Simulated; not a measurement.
Reactions of CH₁₀BNSi₂ (`BN([SiH3])[SiH2]C`).

Gas-phase electronic energies from the program, PBE0-D4/def2-TZVP geometries. CBS: MP2 limit from def2 TZ/QZ plus the TZ coupled-cluster correction, frozen cores. This one scheme is used for every species. For Ge, Se outer-core shells are correlated without core-valence functions, which leaves a few kJ/mol of doubt a bond. Scalar relativity is left out up to krypton. One conformer a species, not always the lowest.

(1) Order these by ΔE at CCSD(T)/CBS, lowest first. (Estimate.)
A. `BN([SiH3])[SiH2]C` + `C=C(O)F` → `C=C(F)O[SiH2]C` + `BN[SiH3]`
B. `BN([SiH3])[SiH2]C` + `O=COCO` → `COCOC=O` + `BN([SiH3])[SiH3]`
C. `BN([SiH3])[SiH2]C` + `[OH][GeH2][SiH3]` → `[SiH3][O][GeH2][SiH3]` + `BN[SiH2]C`
D. `BN([SiH3])[SiH2]C` + `C[C@H]1C[Si@H]1Cl` → `B[C@H]1C[Si@H]1Cl` + `C[SiH2]N(C)[SiH3]`
E. `BN([SiH3])[SiH2]C` + `C1=NC1` → `C[SiH2]C1C=N1` + `BN[SiH3]`
F. `BN([SiH3])[SiH2]C` + `C[SeH]` → `C[SiH2][Se]C` + `BN[SiH3]`

Largest T1 diagnostic: 0.015, for `O=COCO`.

Answers

(1) C (-0.63 eV), A (-0.48 eV), F (-0.18 eV), E (+0.56 eV), B (+1.09 eV), D (+1.25 eV).

Wall-clock times of runs on species here: PBE0-D4/def2-TZVP vibrational analysis (14 runs), 30 s to 4.2 min each. They ran on 2 to 4 threads of various AMD EPYC, Arm Neoverse and Intel Xeon processors (where recorded), plus one NVIDIA H100 GPU for 2 of the runs. Some shared hosts and GPUs; development build.
